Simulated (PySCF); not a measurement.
HLi, charge +1, doublet, at the unrelaxed geometry of the source list, whose bond is much shorter than the equilibrium one of either LiH or its cation (a state made from the parent by changing its charge; the spin is typed, not shown lowest).

Input for PySCF:
```python
from pyscf import gto, scf, dft

mol = gto.M(
    atom='''
Li    0.38270000    0.11610000   -0.55960000
H    -0.38270000   -0.11610000    0.55960000
''',
    basis='6-311g**',
    charge=1,
    spin=1,
    verbose=4,
)

mf = dft.UKS(mol)
mf.xc = 'pbe0'
mf.kernel()
```

Problem. What is the computed Mulliken (on the basis functions themselves) charges in atom order (PBE0/6-311G** in PySCF)?

Solution. Li1 0.83, H2 0.17

Problem. Estimate the number of basis functions that PBE0/6-311G** returns for this input.

Solution. 24

Problem. What total energy does PBE0/6-311G** give?

Solution. -7.7377 Eh

Problem. What HOMO energy does PBE0/6-311G** give?

Solution. -18.46 eV

Problem. Predict the nuclear repulsion energy from PBE0/6-311G**.

Solution. 1.1540 Eh

Problem. What <S^2> does PBE0/6-311G** give?

Solution. 0.750

These values belong to the state on which the SCF converged, which isn't shown to be the lowest.
